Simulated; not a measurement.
Energy difference 2 R1 → P1, each structure at its B3LYP-D3(BJ)/def2-TZVP stationary point, reached from a drawn start (curvature not checked).
R1, HF (SMILES F) (charge 0, multiplicity 1):
```xyz
2

F      0.000     0.000     0.462
H      0.000     0.000    -0.462
```
P1, F2H2 (SMILES F.F) (charge 0, multiplicity 1):
```csv
atom,x (Å),y (Å),z (Å)
F,0.0000,-0.2405,-1.6526
H,0.0000,-0.3647,-0.7291
F,0.0000,-0.1430,1.0618
H,0.0000,0.7482,1.3197
```

P less R. No zero-point or thermal terms. One arrangement of each flexible species, with no search for the lowest. No counterpoise correction.

Correlated levels freeze the cores.

The values were computed with Gaussian orbitals. No computed number here is a measurement.

Total energies in hartree:

```tsv
structure	PBE/def2-TZVPPD	r2SCAN/def2-TZVPPD	CCSD(T)/aug-cc-pVQZ
R1	-100.396644	-100.448730	-100.377334
P1	-200.800855	-200.905454	-200.762148
```

Problem. Work out the reaction energy at each level in kcal/mol (1 hartree = 627.50947 kcal/mol), and say how far PBE/def2-TZVPPD lies from CCSD(T)/aug-cc-pVQZ.

Solution. 
- PBE/def2-TZVPPD: (-200.800855) − 2 × (-100.396644) = -0.007567 hartree = -4.75 kcal/mol
- r2SCAN/def2-TZVPPD: (-200.905454) − 2 × (-100.448730) = -0.007994 hartree = -5.02 kcal/mol
- CCSD(T)/aug-cc-pVQZ: (-200.762148) − 2 × (-100.377334) = -0.007480 hartree = -4.69 kcal/mol
PBE/def2-TZVPPD less CCSD(T)/aug-cc-pVQZ: -0.06 kcal/mol. CCSD(T)/aug-cc-pVQZ is the level counted from, the highest shown, and no exact or measured value.
